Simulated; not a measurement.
# Molecular dynamics of ClGeH5

input.yaml

```yaml
crystal:
  periodic: [false, false, false]
  atoms:
    - { symbol: Ge, position_ang: [-0.183365, 0.0, -0.109088] }
    - { symbol: Cl, position_ang: [-0.065602, 0.0, 2.567733] }
    - { symbol: H, position_ang: [1.353344, 0.0, 0.099828] }
    - { symbol: H, position_ang: [-0.601497, 1.307669, -0.829531] }
    - { symbol: H, position_ang: [-0.601497, -1.307669, -0.829531] }
    - { symbol: H, position_ang: [-1.813346, 0.0, 0.703604] }
    - { symbol: H, position_ang: [-1.339139, 0.0, 1.554986] }
basis:
  gaussian: { orbitals: def2-SVP }
hamiltonian:
  xc: pbe
  dispersion: d4
md:
  timestep: 0.5
  n_steps: 200
  ensemble: nve
  temperature: 100.0
  initial_velocities: maxwell_boltzmann
  seed: 10252
```

Command:

```bash
$ dft run input.yaml --threads 1 --pin off --max-ram 2048MiB --backend cpu --events-out ev --progress --plain --runs-dir out
```

It starts at the highest image of a converged band. Of that band: A vibrational analysis at the climbing image gives 2 clearly imaginary modes (1052i, 104i cm⁻¹): a point of higher order, so a lower path passes nearby.

Output, in part (step lines, the closing report, with atoms numbered from 0):

```
md step     0: t =     0.00 fs  T =   100.0 K  F+E_penalty+E_count = -69095.24505337 eV  E_kin = 0.064630 eV  conserved = -69095.18042337 eV  (26 SCF iters)
md step     1: t =     0.50 fs  T =    99.2 K  F+E_penalty+E_count = -69095.24450900 eV  E_kin = 0.064093 eV  conserved = -69095.18041594 eV  (26 SCF iters)
md step     2: t =     1.00 fs  T =    96.6 K  F+E_penalty+E_count = -69095.24281980 eV  E_kin = 0.062422 eV  conserved = -69095.18039784 eV  (27 SCF iters)
md step     3: t =     1.50 fs  T =    92.7 K  F+E_penalty+E_count = -69095.24026762 eV  E_kin = 0.059896 eV  conserved = -69095.18037190 eV  (27 SCF iters)
md step     4: t =     2.00 fs  T =    88.1 K  F+E_penalty+E_count = -69095.23726283 eV  E_kin = 0.056922 eV  conserved = -69095.18034131 eV  (27 SCF iters)
md step     5: t =     2.50 fs  T =    83.5 K  F+E_penalty+E_count = -69095.23428902 eV  E_kin = 0.053980 eV  conserved = -69095.18030948 eV  (27 SCF iters)
md step     6: t =     3.00 fs  T =    79.8 K  F+E_penalty+E_count = -69095.23184649 eV  E_kin = 0.051566 eV  conserved = -69095.18028020 eV  (27 SCF iters)
md step     7: t =     3.50 fs  T =    77.6 K  F+E_penalty+E_count = -69095.23039902 eV  E_kin = 0.050143 eV  conserved = -69095.18025613 eV  (27 SCF iters)
[... lines left out ...]
Total energy: -69096.10050974 eV, -2539.2348587139 hartree
Atom 0 at    -0.046838    -0.008805    -0.081512 Å, force    -0.572454     0.015401     2.176504 eV/Å
Atom 1 at     0.131025    -0.019231     2.541713 Å, force     0.217904    -0.008751    -2.562146 eV/Å
Atom 2 at     1.168319     0.253722    -1.068812 Å, force    -0.222218    -0.231051     0.717373 eV/Å
Atom 3 at    -1.077006     1.144631    -0.090425 Å, force     0.136974     0.121433    -0.188595 eV/Å
Atom 4 at    -0.845929    -1.344223    -0.229745 Å, force     0.439688     0.102986    -0.143131 eV/Å
Atom 5 at    -9.684548     0.377375     0.292112 Å, force    -0.171331    -0.232522    -0.200558 eV/Å
Atom 6 at    -9.315374     0.879253     0.724353 Å, force     0.171438     0.232504     0.200553 eV/Å
Dipole moment:    -0.002118    -0.006580    -0.763689 e Å
```

The steps, from the saved trajectory:

```csv
time (fs),T (K),potential energy less start (eV),conserved less start (meV/atom)
0,100,0.000,0.00
3,80,0.013,0.02
6,104,-0.002,0.03
9,207,-0.069,0.02
12,392,-0.188,0.05
15,797,-0.451,0.00
18,1244,-0.739,-0.01
21,1645,-0.998,0.01
24,2021,-1.241,-0.02
27,2289,-1.415,-0.02
30,2496,-1.549,-0.01
33,2645,-1.645,0.00
36,2724,-1.696,0.00
39,2787,-1.737,-0.04
42,2734,-1.703,-0.04
45,2557,-1.588,0.00
48,2344,-1.451,-0.02
51,2068,-1.272,-0.01
54,1864,-1.140,0.00
57,1834,-1.121,0.01
60,1945,-1.192,0.02
63,2153,-1.327,-0.02
66,2349,-1.454,-0.03
69,2526,-1.568,-0.02
72,2688,-1.673,-0.02
75,2747,-1.711,-0.01
78,2730,-1.700,-0.03
81,2593,-1.611,-0.03
84,2369,-1.466,0.01
87,2187,-1.349,0.01
90,1994,-1.224,-0.01
93,1786,-1.090,0.00
96,1615,-0.979,0.00
99,1453,-0.874,0.03
```

All steps were run. The conserved energy stayed within 0.051 meV per atom of its start (net change 0.017 meV per atom), so the integration is sound. The kinetic energy rose, since the run started high on the potential surface and went downhill. It ends in pieces (ClGeH3 + H2), so much of that is their flight and rotation, not heat. A run of 0.1 ps of so small a system gives no equilibrium averages. The orbitals stay closed-shell, which can raise the energy where a bond breaks towards radicals; this wasn't checked here.

Between its relaxed ends the band would form Ge1–H6, Cl2–H7 and break Ge1–Cl2, H6–H7. These pairs go: Ge1–H6 1.82 → 9.65 Å, Cl2–H7 1.63 → 9.66 Å, Ge1–Cl2 2.68 → 2.63 Å, H6–H7 0.97 → 0.76 Å. In the last frame they stand as before the step (other bonds may differ from the relaxed reactants and products). It ends as ClGeH3 + H2. Pairs count as bonded within 1.25 times the sum of covalent radii (0.12 Å more for H–H).

Last frame:

```xyz
7
Properties=species:S:1:pos:R:3
Ge -0.047 -0.009 -0.082
Cl 0.131 -0.019 2.542
H 1.168 0.254 -1.069
H -1.077 1.145 -0.090
H -0.846 -1.344 -0.230
H -9.684 0.377 0.292
H -9.315 0.879 0.724
```

Time of the run: 3.5 min on 1 thread of Intel(R) Xeon(R) Platinum 8488C (Sapphire Rapids) (shared host), peak memory 0.17 GiB.
